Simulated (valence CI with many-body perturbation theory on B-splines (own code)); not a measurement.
# E1 line list for Hs77+

Level of theory: valence CI with perturbative core correlation (CI+MBPT): three valence electrons over a frozen Dirac-Fock core [Ar] 3d10, a basis of 11 s, 11 p, 9 d, 7 f, 5 g, 2 h, 1 i functions for each j, with the one-electron correlation potential Σ1, the two-electron term Σ2, the three-electron term Σ3, Breit, model QED; selected CI, second order for the rest (own B-spline code, finite nucleus).

No measured spectrum was set against this ion. As an estimate, large intervals hold to a few tenths of a per cent, small ones and those within an open d or f shell to about a per cent.

Lines 1 to 50 of 280 in falling wavelength, among levels below 19383 × 10³ cm⁻¹, chosen from the strongest by gf and those to the six lowest levels. Wavelengths and rates use the calculated energies. Electric multipoles are in the length gauge, E1 and E2 with the static RPA response of the core. Weak lines are less certain than strong ones. Lines between different terms over intervals too small for the method are left out, as are lines whose strength nearly cancels. The highest levels of a list are the least certain.

Levels are named by their leading jj configuration (3d3/2^4 stands for four electrons in 3d with j = 3/2), which in mixed levels can hold well under half, so a name can repeat and another be missing. Letters in brackets count levels of one name in rising energy.

```tsv
λ vac (nm)	Upper	Lower	A (s⁻¹)	S (a.u.) with core polarisation	S without
7.279	(4p1/2 4p3/2 4d3/2) J=7/2	(4s 4p3/2 4d3/2) J=5/2 [b]	2.24e+10	3.42e-02	3.59e-02
7.130	(4s 4p1/2 4p3/2) J=3/2 [a]	(4s^2 4p3/2) J=3/2	7.85e+09	5.62e-03	5.90e-03
7.130	(4s 4p1/2 4d3/2) J=5/2	(4s^2 4d3/2) J=3/2	3.97e+10	4.26e-02	4.47e-02
6.880	(4p1/2 4p3/2 4d5/2) J=9/2	(4s 4p3/2 4d5/2) J=7/2 [b]	2.06e+10	3.30e-02	3.48e-02
6.721	(4p1/2 4p3/2 4d5/2) J=7/2 [b]	(4s 4p3/2 4d5/2) J=5/2 [b]	3.95e+10	4.74e-02	4.98e-02
6.701	(4p1/2 4p3/2^2) J=5/2	(4s 4p3/2^2) J=3/2	3.44e+10	3.06e-02	3.22e-02
6.699	(4p1/2^2 4d3/2) J=3/2	(4s 4p1/2 4d3/2) J=3/2 [b]	3.67e+10	2.18e-02	2.29e-02
6.648	(4s 4p1/2 4f5/2) J=7/2	(4s^2 4f5/2) J=5/2	6.00e+10	6.97e-02	7.31e-02
6.592	(4s 4p1/2 4d5/2) J=7/2	(4s^2 4d5/2) J=5/2	5.49e+10	6.20e-02	6.51e-02
6.549	(4s 4p1/2 4p3/2) J=5/2	(4s^2 4p3/2) J=3/2	4.90e+10	4.08e-02	4.29e-02
6.535	(4s 4p1/2 4f7/2) J=9/2	(4s^2 4f7/2) J=7/2	7.42e+10	1.02e-01	1.07e-01
6.528	(4p1/2^2 4d3/2) J=3/2	(4s 4p1/2 4d3/2) J=1/2	3.46e+10	1.90e-02	2.00e-02
6.442	(4p1/2 4p3/2 4d3/2) J=5/2 [a]	(4s 4p3/2 4d3/2) J=5/2 [a]	3.56e+10	2.82e-02	2.96e-02
6.411	(4p1/2 4p3/2 4d5/2) J=9/2	(4s 4p3/2 4d5/2) J=7/2 [a]	2.39e+10	3.10e-02	3.26e-02
6.403	(4p1/2 4p3/2 4d3/2) J=5/2 [b]	(4s 4p3/2 4d3/2) J=5/2 [b]	2.49e+10	1.94e-02	2.03e-02
6.399	(4s 4p1/2 4f5/2) J=5/2 [b]	(4s^2 4f5/2) J=5/2	5.48e+10	4.25e-02	4.46e-02
6.396	(4p1/2 4p3/2 4d3/2) J=5/2 [a]	(4s 4p3/2 4d3/2) J=3/2 [a]	2.42e+10	1.88e-02	1.97e-02
6.396	(4s 4p1/2 4f7/2) J=7/2 [b]	(4s^2 4f7/2) J=7/2	5.67e+10	5.86e-02	6.15e-02
6.368	(4s 4p1/2 4f5/2) J=3/2	(4s^2 4f5/2) J=5/2	6.90e+10	3.52e-02	3.69e-02
6.322	(4p1/2 4p3/2 4d5/2) J=3/2 [b]	(4s 4p3/2 4d5/2) J=3/2 [b]	4.39e+10	2.19e-02	2.30e-02
6.321	(4s 4p1/2 4d3/2) J=1/2	(4s^2 4d3/2) J=3/2	7.03e+10	1.75e-02	1.84e-02
6.314	(4p1/2 4p3/2 4d5/2) J=1/2	(4s 4p3/2 4d5/2) J=3/2 [b]	7.14e+10	1.77e-02	1.86e-02
6.305	(4s 4p1/2 4f7/2) J=5/2	(4s^2 4f7/2) J=7/2	6.95e+10	5.16e-02	5.41e-02
6.279	(4p1/2 4p3/2 4d3/2) J=7/2	(4s 4p3/2 4d3/2) J=7/2	4.54e+10	4.44e-02	4.67e-02
6.266	(4s 4p1/2 4d5/2) J=5/2 [b]	(4s^2 4d5/2) J=5/2	5.56e+10	4.05e-02	4.25e-02
6.262	(4p1/2 4p3/2 4d3/2) J=3/2 [a]	(4s 4p3/2 4d3/2) J=3/2 [a]	4.10e+10	1.99e-02	2.09e-02
6.255	(4p1/2^2 4p3/2) J=3/2	(4s 4p1/2 4p3/2) J=3/2 [b]	5.25e+10	2.54e-02	2.66e-02
6.235	(4p1/2 4p3/2 4d5/2) J=5/2 [a]	(4s 4p3/2 4d5/2) J=3/2 [a]	4.98e+10	3.58e-02	3.76e-02
6.224	(4s 4p1/2^2) J=1/2	(4s^2 4p1/2) J=1/2	1.14e+11	2.71e-02	2.85e-02
6.190	(4s 4p1/2 4d5/2) J=3/2	(4s^2 4d5/2) J=5/2	7.22e+10	3.38e-02	3.55e-02
6.184	(4p1/2^2 4d5/2) J=5/2	(4s 4p1/2 4d5/2) J=3/2	5.53e+10	3.87e-02	4.07e-02
6.169	(4s 4p1/2 4d3/2) J=3/2 [b]	(4s^2 4d3/2) J=3/2	4.94e+10	2.29e-02	2.41e-02
6.121	(4p1/2 4p3/2 4d5/2) J=3/2 [b]	(4s 4p3/2 4d5/2) J=1/2	5.29e+10	2.39e-02	2.51e-02
6.111	(4p1/2^2 4f5/2) J=5/2	(4s 4p1/2 4f5/2) J=3/2	6.97e+10	4.71e-02	4.94e-02
6.110	(4p1/2^2 4d5/2) J=5/2	(4s 4p1/2 4d5/2) J=5/2 [b]	6.96e+10	4.70e-02	4.94e-02
6.106	(4p1/2 4p3/2 4d5/2) J=5/2 [b]	(4s 4p3/2 4d5/2) J=7/2 [b]	3.85e+10	2.60e-02	2.73e-02
6.083	(4p1/2^2 4f5/2) J=5/2	(4s 4p1/2 4f5/2) J=5/2 [b]	8.28e+10	5.52e-02	5.79e-02
6.082	(4p1/2 4p3/2 4d5/2) J=7/2 [b]	(4s 4p3/2 4d5/2) J=7/2 [b]	1.85e+10	1.64e-02	1.72e-02
6.078	(4p1/2 4p3/2^2) J=1/2	(4s 4p3/2^2) J=1/2	1.11e+11	2.46e-02	2.59e-02
6.058	(4p1/2^2 4f7/2) J=7/2	(4s 4p1/2 4f7/2) J=5/2	9.74e+10	8.55e-02	8.95e-02
5.976	(4p1/2^2 4f7/2) J=7/2	(4s 4p1/2 4f7/2) J=7/2 [b]	9.60e+10	8.09e-02	8.49e-02
5.975	(4p1/2 4p3/2 4d5/2) J=3/2 [a]	(4s 4p3/2 4d5/2) J=5/2 [a]	1.01e+11	4.24e-02	4.45e-02
5.957	(4s 4p1/2 4p3/2) J=3/2 [b]	(4s^2 4p3/2) J=3/2	7.53e+10	3.14e-02	3.30e-02
5.913	(4p1/2 4p3/2 4d5/2) J=5/2 [a]	(4s 4p3/2 4d5/2) J=5/2 [a]	5.88e+10	3.60e-02	3.78e-02
5.874	(4p1/2^2 4f5/2) J=5/2	(4s 4p1/2 4f5/2) J=7/2	1.46e+11	8.76e-02	9.18e-02
5.870	(4s 4p1/2 4p3/2) J=1/2	(4s^2 4p3/2) J=3/2	8.21e+10	1.64e-02	1.72e-02
5.859	(4p1/2^2 4f7/2) J=7/2	(4s 4p1/2 4f7/2) J=9/2	1.40e+11	1.11e-01	1.17e-01
5.844	(4p1/2^2 4d3/2) J=3/2	(4s 4p1/2 4d3/2) J=5/2	1.58e+11	6.22e-02	6.53e-02
5.829	(4p1/2^2 4d5/2) J=5/2	(4s 4p1/2 4d5/2) J=7/2	1.43e+11	8.38e-02	8.80e-02
5.757	(4p1/2 4p3/2 4d5/2) J=7/2 [a]	(4s 4p3/2 4d5/2) J=9/2	1.15e+11	8.65e-02	9.08e-02
```

Time and hardware: the run behind this needed 1.9 min (wall time) on one thread of Arm Neoverse V1. The host was shared with other jobs, which can slow a run.
